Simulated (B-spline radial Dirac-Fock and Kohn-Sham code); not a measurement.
Electron momentum distribution of Ac⁵⁺: Compton profiles

System: Ac⁵⁺, [Xe] 4f14 5d10 6s2 6p4.

Level of theory: the impulse approximation on Dirac-Fock densities; a radial B-spline solver. pz is in atomic units of momentum; subshell profiles are per electron, for a selection of subshells; open shells are spread over both j values by their weights.

```csv
pz,J total,J 3d5/2,J 4d5/2,J 5d3/2,J 6p3/2
0,8.839,0.0262,0.0640,0.157,0.423
0.1,8.818,0.0262,0.0640,0.157,0.423
0.2,8.753,0.0262,0.0640,0.157,0.422
0.3,8.643,0.0262,0.0640,0.157,0.419
0.4,8.489,0.0262,0.0640,0.157,0.410
0.5,8.291,0.0262,0.0640,0.157,0.394
0.6,8.055,0.0262,0.0640,0.157,0.370
0.8,7.507,0.0262,0.0640,0.156,0.300
1,6.936,0.0262,0.0640,0.155,0.216
1.2,6.422,0.0262,0.0640,0.154,0.138
1.4,5.999,0.0262,0.0640,0.150,0.0817
1.6,5.657,0.0262,0.0640,0.145,0.0481
1.8,5.365,0.0262,0.0639,0.138,0.0324
2,5.092,0.0262,0.0638,0.129,0.0272
2.5,4.410,0.0262,0.0634,0.100,0.0259
3,3.761,0.0262,0.0626,0.0694,0.0200
4,2.867,0.0262,0.0587,0.0255,0.00600
5,2.404,0.0261,0.0514,0.00891,0.00249
7,1.757,0.0257,0.0312,0.00556,0.00193
10,1.034,0.0238,0.00928,0.00290,0.000377
15,0.5098,0.0171,0.00246,0.000431,0.000210
20,0.2908,0.00993,0.00224,0.000360,7.59e-05
30,0.1162,0.00245,0.000767,0.000153,1.54e-05
40,0.05544,0.000565,0.000185,4.06e-05,1.29e-05
60,0.01810,4.02e-05,1.31e-05,3.29e-06,3.51e-06
100,0.004179,< 1e-6,< 1e-6,< 1e-6,< 1e-6
```

J(0) = 8.839. The 6s1/2 subshell gives the largest part, 13 %.

Mean momentum ⟨p⟩ by subshell (a.u.): 1s1/2 105, 2s1/2 37.2, 2p1/2 48.4, 2p3/2 39.7, 3s1/2 18.5, 3p1/2 22.1, 3p3/2 19.5, 3d3/2 23.4, 3d5/2 22.6, 4s1/2 9.85, 4p1/2 11.1, 4p3/2 10.0, 4d3/2 11.2, 4d5/2 10.9, 4f5/2 11.8, 4f7/2 11.6, 5s1/2 4.76, 5p1/2 5.10, 5p3/2 4.61, 5d3/2 4.63, 5d5/2 4.48, 6s1/2 2.12, 6p1/2 2.19, 6p3/2 1.99.

Values without a named source are computed, but for edge energies of neutral atoms, which are taken from tables.
